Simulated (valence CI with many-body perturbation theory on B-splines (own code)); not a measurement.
Ac LXXXV: E2, E3, M1, M2 decay

Calculated by relativistic CI+MBPT: three valence electrons over a frozen Dirac-Fock core [He], a basis of 11 s, 11 p, 10 d, 8 f, 5 g, 2 h functions for each j, with the one-electron correlation potential Σ1, the two-electron term Σ2, the three-electron term Σ3, Breit, model QED; selected CI, second order for the rest, scaled by the run's own slope (own B-spline code, finite nucleus).

The last digits are not significant, and no measured levels were compared; by estimate large intervals hold to a few tenths of a per cent, small ones and those within an open d or f shell to about a per cent.

Lines 1 to 50 of 86 in falling wavelength, among levels below 1900.9 Ry, chosen from the decays that carry over 1 % of a level's rate. Wavelengths and rates use the calculated energies. Electric multipoles are in the length gauge with retardation, E1 and E2 with the static RPA response of the core. M1 uses the relativistic operator with retardation. Weak lines are less certain than strong ones. Lines between different terms over intervals too small for the method are left out, as are lines whose strength nearly cancels. The highest levels of a list are the least certain.

Levels are named by their leading jj configuration (3d3/2^4 stands for four electrons in 3d with j = 3/2), which in mixed levels can hold well under half, so a name can repeat and another be missing. Letters in brackets count levels of one name in rising energy.

```
λ vac (Å)                          Upper                       Lower  Type   A (s⁻¹)  Branch %
    3.682     (2s 2p1/2 2p3/2) J=3/2 [a]          (2s 2p1/2^2) J=1/2    M1  2.02e+11      20.1
    3.636         (2s 2p1/2 2p3/2) J=5/2          (2s 2p1/2^2) J=1/2    E2  2.76e+09      16.6
    3.606         (2s 2p3/2 3d5/2) J=9/2      (2s 2p1/2 3d5/2) J=7/2    M1  1.83e+11      16.9
    3.566             (2s^2 2p3/2) J=3/2          (2s^2 2p1/2) J=1/2    M1  1.80e+11      34.2
    3.271         (2s 2p1/2 2p3/2) J=5/2          (2s^2 2p1/2) J=1/2    M2  4.81e+08       2.9
    1.742     (2s 2p1/2 5g9/2) J=9/2 [b]  (2s 2p1/2 3d5/2) J=5/2 [b]    E2  3.46e+12       1.5
    1.742         (2s 2p1/2 5g9/2) J=7/2      (2s 2p1/2 3d5/2) J=3/2    E2  3.25e+12       1.4
    1.740     (2s 2p1/2 5g9/2) J=9/2 [a]  (2s 2p1/2 3d5/2) J=5/2 [a]    E2  3.97e+12       1.8
    1.740             (2s^2 5g9/2) J=9/2          (2s^2 3d5/2) J=5/2    E2  3.91e+12       1.7
    1.739        (2s 2p1/2 5g9/2) J=11/2      (2s 2p1/2 3d5/2) J=7/2    E2  4.21e+12       1.9
    1.686         (2s 2p1/2 5g7/2) J=5/2      (2s 2p1/2 3d3/2) J=1/2    E2  2.61e+12       1.1
    1.685     (2s 2p1/2 5g7/2) J=7/2 [b]  (2s 2p1/2 3d3/2) J=3/2 [b]    E2  2.67e+12       1.2
    1.683          (2p1/2^2 5g7/2) J=7/2       (2p1/2^2 3d3/2) J=3/2    E2  3.92e+12       1.7
    1.682             (2s^2 5g7/2) J=7/2          (2s^2 3d3/2) J=3/2    E2  3.90e+12       1.7
    1.681     (2s 2p1/2 5g7/2) J=7/2 [a]  (2s 2p1/2 3d3/2) J=3/2 [a]    E2  3.53e+12       1.5
    1.680         (2s 2p1/2 5g7/2) J=9/2      (2s 2p1/2 3d3/2) J=5/2    E2  3.88e+12       1.7
   0.9388     (2s 2p1/2 3p1/2) J=1/2 [a]  (2s 2p1/2 2p3/2) J=3/2 [a]    E2  7.19e+12       1.5
   0.9369     (2s 2p3/2 3p1/2) J=3/2 [a]          (2s 2p3/2^2) J=5/2    E2  4.38e+12       1.0
   0.9363             (2s^2 3p1/2) J=1/2          (2s^2 2p3/2) J=3/2    E2  9.16e+12      31.7
   0.9363             (2s^2 3p1/2) J=1/2          (2s^2 2p3/2) J=3/2    M1  4.35e+11       1.5
   0.8801         (2s 2p3/2 3p3/2) J=7/2          (2s 2p3/2^2) J=3/2    E2  3.41e+11       1.7
   0.8712         (2s 2p3/2 3p3/2) J=7/2          (2s 2p3/2^2) J=5/2    E2  3.37e+12      16.7
   0.8703     (2s 2p3/2 3p3/2) J=1/2 [b]          (2s 2p3/2^2) J=3/2    E2  5.89e+12       5.3
   0.8700     (2s 2p1/2 3p3/2) J=3/2 [a]  (2s 2p1/2 2p3/2) J=3/2 [a]    E2  3.50e+12       1.0
   0.8690             (2s^2 3p3/2) J=3/2          (2s^2 2p3/2) J=3/2    E2  4.78e+12      13.1
   0.8617     (2s 2p3/2 3p3/2) J=1/2 [b]          (2s 2p3/2^2) J=5/2    E2  1.80e+12       1.6
   0.8519         (2s 2p3/2 3d5/2) J=9/2          (2s 2p3/2^2) J=5/2    M2  3.88e+11      35.9
   0.8519         (2s 2p3/2 3d5/2) J=9/2          (2s 2p3/2^2) J=5/2    E3  2.49e+10       2.3
   0.7024         (2s 2p1/2 3p3/2) J=5/2          (2s 2p1/2^2) J=1/2    E2  3.85e+12       1.4
   0.7012         (2s 2p3/2 3p3/2) J=7/2      (2s 2p1/2 2p3/2) J=5/2    E2  2.36e+12      11.7
   0.6995         (2s 2p3/2 3p3/2) J=7/2  (2s 2p1/2 2p3/2) J=3/2 [a]    E2  3.94e+12      19.5
   0.6989     (2s 2p3/2 3p3/2) J=1/2 [b]  (2s 2p1/2 2p3/2) J=3/2 [b]    E2  5.46e+12       4.9
   0.6987             (2s^2 3p3/2) J=3/2          (2s^2 2p1/2) J=1/2    E2  6.12e+12      16.7
   0.6886         (2s 2p3/2 3d5/2) J=9/2      (2s 2p1/2 2p3/2) J=5/2    M2  2.02e+11      18.7
   0.6886         (2s 2p3/2 3d5/2) J=9/2      (2s 2p1/2 2p3/2) J=5/2    E3  2.79e+10       2.6
   0.6871  (2p1/2 2p3/2 3d3/2) J=5/2 [a]      (2s 2p1/2 2p3/2) J=1/2    E2  1.11e+13       2.2
   0.6870         (2s 2p3/2 3d5/2) J=9/2  (2s 2p1/2 2p3/2) J=3/2 [a]    E3  5.84e+10       5.4
   0.6865      (2p1/2 2p3/2 3d3/2) J=7/2  (2s 2p1/2 2p3/2) J=3/2 [b]    E2  1.81e+13       8.1
   0.6853         (2s 2p1/2 3d3/2) J=5/2          (2s^2 2p1/2) J=1/2    E2  2.58e+13       4.1
   0.6846          (2p1/2^2 3d3/2) J=3/2          (2s 2p1/2^2) J=1/2    E2  3.65e+13       5.6
   0.6834  (2p1/2 2p3/2 3d3/2) J=5/2 [a]      (2s 2p1/2 2p3/2) J=5/2    E2  8.81e+12       1.7
   0.6828      (2p1/2 2p3/2 3d3/2) J=7/2      (2s 2p1/2 2p3/2) J=5/2    E2  1.53e+13       6.9
   0.6818  (2p1/2 2p3/2 3d3/2) J=5/2 [a]  (2s 2p1/2 2p3/2) J=3/2 [a]    E2  1.55e+13       3.0
   0.6817  (2p1/2 2p3/2 3d3/2) J=3/2 [a]  (2s 2p1/2 2p3/2) J=3/2 [a]    E2  2.62e+13       2.0
   0.6814  (2p1/2 2p3/2 3d3/2) J=1/2 [a]  (2s 2p1/2 2p3/2) J=3/2 [a]    E2  3.33e+13       4.2
   0.6812      (2p1/2 2p3/2 3d3/2) J=7/2  (2s 2p1/2 2p3/2) J=3/2 [a]    E2  3.29e+12       1.5
   0.6770          (2p3/2^2 3d5/2) J=7/2          (2s 2p3/2^2) J=3/2    E2  1.41e+13       9.3
   0.6762          (2p3/2^2 3d5/2) J=1/2          (2s 2p3/2^2) J=3/2    E2  3.55e+13       1.8
   0.6752     (2s 2p3/2 3d5/2) J=3/2 [a]          (2s^2 2p3/2) J=3/2    E2  4.39e+13       1.7
   0.6749         (2s 2p1/2 3d5/2) J=3/2          (2s^2 2p1/2) J=1/2    E2  4.62e+13       1.4
```

The calculation behind this took 33 s on one thread of AMD EPYC 9R45 (Zen 5). The host was shared with other jobs, which can slow a run.
